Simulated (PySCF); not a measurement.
Geometry:
```
atom   x (Å)   y (Å)   z (Å)
 In1   1.061  -0.081  -2.624
  N2   1.024  -0.050  -0.223
  C3  -0.217   0.017   0.587
  C4   0.140   0.001   2.074
  C5  -0.942   1.312   0.234
  C6  -1.077  -1.194   0.239
  H7   1.556  -0.884   0.035
  H8   1.628   0.739   0.013
  H9   0.684  -0.920   2.343
 H10  -0.766   0.047   2.696
 H11   0.772   0.864   2.341
 H12  -0.320   2.191   0.467
 H13  -1.188   1.347  -0.837
 H14  -1.873   1.397   0.811
 H15  -1.325  -1.208  -0.832
 H16  -0.553  -2.134   0.476
 H17  -2.012  -1.175   0.816
 H18   2.809  -0.098  -2.652
 H19   0.244   1.422  -2.953
 H20   0.218  -1.579  -2.911
```

[PySCF 2.14.0 with density-fitted response routines: GIAO KT2/pcSseg-1 (def2-TZVP on In) shieldings; geometry: PBE0-D3(BJ)/def2-SVP; no solvent model; one conformer; fast rotation and ring inversion assumed for equivalent nuclei; scalar relativity only through the core potential]

Referencing at the same level of theory: TMS for 13C, 1H; 15N against NH3.

```
                             atoms  nucleus  count  δ (ppm)
H9/H10/H11/H12/H13/H14/H15/H16/H17       1H      9     1.31
                                C3      13C      1     51.6
                       H18/H19/H20       1H      3     5.15
                                N2      15N      1     82.9
                             H7/H8       1H      2        ?
                          C4/C5/C6      13C      3        ?
```

Estimate the values marked ?.

Answers


- C4/C5/C6: 32.1 ppm, carbon bonded to C, 3 H
- H7/H8: 1.54 ppm, hydrogen on a nitrogen bonded to C, In

In is described by an effective core potential, so it has no shielding of its own here; spin–orbit effects on the atoms bonded to it, which can be large, are absent, and the values of these neighbours are rough. OH and NH positions are those of a molecule without intermolecular hydrogen bonds; in solution they move with solvent, concentration and temperature, and exchange usually removes their couplings. Shifts are as computed, not scaled to solution data. Of 1211 compounds with measured shifts, 218 miss one by over three times the rms of a fit or turn the order of signals round; such compounds aren't used in these exercises. Experimental scales use liquid or dissolved standards, which lie at an offset from isolated NH3 (liquid NH3: subtract about 20 ppm).

Run time: the KT2/pcSseg-1 In:def2-TZVP NMR shielding run behind this (20 atoms in its input) needed 54 s of wall time on one thread of Arm Neoverse V1, with a peak memory of 1 GiB. The host was shared with other jobs, which can slow a run.
